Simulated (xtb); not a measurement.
H₆NSi₂, charge -1, singlet, geometry from GFN2-xTB of the parent state (a state made from the parent by changing its charge).

The xtb input:
```
$ xtb mol.xyz --gfn 0 --chrg -1 --uhf 0 --json

# file mol.xyz
9

Si     1.66704058    -0.21564473     0.06340929
N      0.00000000     0.00000000     0.00000000
Si    -1.66704058     0.21564473    -0.06340929
H      2.07133989    -1.10699091    -1.03241083
H      2.31973004     1.09264605    -0.08201896
H      2.01821156    -0.81474582     1.35821990
H     -2.29077909    -0.60334976     0.98491125
H     -2.14890177    -0.20387251    -1.38650896
H     -1.96960063     1.63631295     0.15780760
```

Estimate the partial charges in atom order that GFN0-xTB run with xtb returns for this input.

Si1 0.70, N2 -1.13, Si3 0.70, H4 -0.21, H5 -0.21, H6 -0.21, H7 -0.21, H8 -0.21, H9 -0.21

Estimate the HOMO-LUMO gap that GFN0-xTB returns for this input.

5.75 eV

What total energy does GFN0-xTB give?

-11.478406 Ha
